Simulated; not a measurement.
H4AlSi, SMILES `[AlH-][SiH3]` (charge -1, multiplicity 3).

Cartesian coordinates (Å):
```xyz
6

Al     1.7018    -0.5289    -0.4957
Si    -0.6528    -0.0199    -0.0181
H      2.8754     0.2900     0.2703
H     -1.1741     1.3699    -0.3099
H     -1.1759    -0.2261     1.3862
H     -1.5744    -0.8850    -0.8328
```
Charge -1, spin multiplicity 3.

Give the CASSCF energy (for this triplet, the same as the ROHF energy) and the corrected energy for frozen-core SC-NEVPT2@CASSCF(2e,2o)/aug-cc-pVTZ // B3LYP-D3(BJ)/def2-TZVPD.


```yaml
CASSCF energy: -533.1648 Ha
corrected_energy: -533.3733 Ha
```
